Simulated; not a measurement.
As10+, 23 electrons, occupied as [Ne] 3s1 3p6 3d6 (not the ground configuration).

Method: scalar-relativistic Kohn-Sham, BLYP, spin-polarised, spherical densities, finite nucleus; open shells are filled with parallel spins first; Fermi nuclear charge, rms radius 4.0968 fm; computed with a radial shooting solver on a logarithmic mesh with Libxc functionals.

Energy parts (eV):
| part | energy |
|---|---|
| total | -60292.620 |
| kinetic | 61481.111 |
| electron-nucleus | -139477.670 |
| Hartree | 19772.862 |
| exchange-correlation | -2068.923 |

Orbitals (lengths in bohr, moments of r in powers of bohr; r(max) is where P^2 peaks; r(90%) holds 90 % of the orbital's charge):
| orbital | occ. | eigenvalue (eV) | r(max) | r(90%) | <1/r> | <r> |
|---|---|---|---|---|---|---|
| 1s up | 1 | -11986.08 | 0.02973 | 0.0813 | 33.47 | 0.04550 |
| 1s down | 1 | -11985.12 | 0.02973 | 0.0813 | 33.47 | 0.04550 |
| 2s up | 1 | -1750.806 | 0.1700 | 0.313 | 7.372 | 0.2026 |
| 2s down | 1 | -1745.257 | 0.1699 | 0.313 | 7.385 | 0.2023 |
| 2p up | 3 | -1567.942 | 0.1363 | 0.289 | 7.224 | 0.1771 |
| 2p down | 3 | -1563.565 | 0.1361 | 0.288 | 7.237 | 0.1767 |
| 3s up | 1 | -428.0874 | 0.5078 | 0.833 | 2.537 | 0.5651 |
| 3s down | 0 | -418.1058 | 0.5091 | 0.839 | 2.518 | 0.5685 |
| 3p up | 3 | -370.3078 | 0.5016 | 0.856 | 2.417 | 0.5687 |
| 3p down | 3 | -360.4664 | 0.5034 | 0.864 | 2.397 | 0.5732 |
| 3d up | 5 | -276.6390 | 0.4375 | 0.876 | 2.215 | 0.5525 |
| 3d down | 1 | -266.5884 | 0.4398 | 0.891 | 2.195 | 0.5597 |

The highest occupied level is 3d down at -266.59 eV. The configuration is held as typed, so some empty levels lie below it. The electron density at the nucleus is 3.576e+04 e/bohr^3 (large components only). Summed over all electrons, <r^2> = 5.159 bohr^2, which gives a Langevin (diamagnetic) susceptibility term of -4.09 x 10^-6 cm^3/mol.

Run time: the run behind this took 0.13 s of wall time on one thread (processor not recorded).
